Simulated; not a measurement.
**Energy profile**

The step: CH₇NOSi ([CH3][SiH]([NH2])[OH]) → CH₄OSi ([CH3][SiH][O]) + NH₃ (still joined by a long Si–N bond); bonds formed: N2–H4; bonds broken: O3–H4; bonds weakened to dative contacts: Si1–N2 (atoms numbered as in the saddle structure below).

```
11
angstrom
Si -0.4189 0.5690 -0.1466
N 1.4032 0.3543 -0.5381
O 0.0329 1.7737 0.7728
H 1.2318 1.2707 0.2278
H -1.0851 0.8413 -1.4529
C -1.0920 -1.0047 0.5757
H 1.7500 0.6116 -1.4537
H 1.9169 -0.4410 -0.1798
H -2.1158 -0.8370 0.9219
H -0.5037 -1.3292 1.4373
H -1.1193 -1.8089 -0.1644
```

Electronic energies by CCSD(T) at an estimated basis limit (MP2 extrapolated from triple and quadruple zeta, plus CCSD(T) − MP2 in triple zeta), on PBE0-D4/def2-TZVP structures; CH7NOSi, closed shell; no counterpoise correction. Program: an electronic-structure code. Basis: def2-TZVPP and def2-QZVPP. Cores are frozen in the correlated methods. Extrapolation: Hartree–Fock as exp(−7.88 √X), correlation as X^−2.97.

Question: Give the profile in eV, counted from the start structure. (An estimate is asked for; the value comes from the calculation.)

Answer: The calculation gives:
```json
{"point": "start structure", "eV": "0.000"}
{"point": "saddle", "eV": "1.813"}
{"point": "end structure", "eV": "1.351"}
{"point": "separated: CH4OSi (linked as [CH3][SiH][O]; Si1, O3, H5, C6, H9, H10, H11; singlet) + NH3 (N2, H4, H7, H8; singlet)", "eV": "2.548"}
```

The T1 diagnostic stays at or below 0.019.

For scale, one of the runs: CCSD(T)/def2-TZVPP, 233 basis functions, launched by `dft run in.yaml --threads 4 --pin off --events-out ev --progress --plain --max-ram 9574MiB`. The run took 79 s on 4 CPU threads of an Arm Neoverse V1 (shared host), with 4.2 GiB of host memory at its peak.
